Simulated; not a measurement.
Reaction (formal exchange of groups at the Al–Al bond): `[CH3][Al]([NH2])[AlH2]` + BH₃ → `[BH2][Al]([CH3])[NH2]` + `[AlH3]`

Calculated with an electronic-structure code (gas phase, PBE0-D4/def2-TZVP geometries, no zero-point term in ΔE). CCSD(T)/CBS is the MP2 limit (def2-TZVPP, def2-QZVPP) plus CCSD(T) − MP2 in def2-TZVPP, frozen cores. This one scheme is used for every species. DFT in def2-TZVPP. Each species was taken in one conformer, which may not be the lowest.

```csv
level,ΔE (kJ/mol)
LDA (SPW92),32.9
BHLYP-D4,32.0
BHLYP,30.7
CAM-B3LYP,27.8
RPA@PBE/def2-TZVPP,33.8
HF/def2-TZVPP,32.3
MP2/def2-TZVPP,33.1
HF/CBS(def2),31.8
```

Problem. What does CCSD(T)/CBS give? (Estimate.)

Solution. Computed: +33.0 kJ/mol. The listed levels differ from it by -0.1, -1.0, -2.3, -5.2, 0.8, -0.7, 0.1, -1.2 kJ/mol.

Largest T1 diagnostic among the species: 0.011.

Leaving LDA and LC-ωPBE aside and taking each functional with its dispersion term where it has one, the values, not all of them listed here, spread over 16.3 kJ/mol, from B97M-V to PBE-D4. LDA lies −3.1 kJ/mol from PBE without D4. At CCSD(T), def2-SVP lies −6.9 kJ/mol from the extrapolated value and def2-TZVPP +1.0 kJ/mol.

CCSD(T)/CBS has its own doubt, a few kJ/mol and more with outer-core shells, so smaller differences from it don't rank the levels.

Wall-clock times of runs on species here (4 to 11 atoms): BHLYP-D4/def2-TZVPP single point (4 runs), 0.35 to 3.7 s each; CCSD(T)/def2-TZVPP single point (4 runs), 0.85 s to 6.6 min each. They ran on 2 threads of Arm Neoverse V2 or Intel Xeon Platinum 8375C (where recorded). Some hosts were shared with other jobs. The program was a development build.
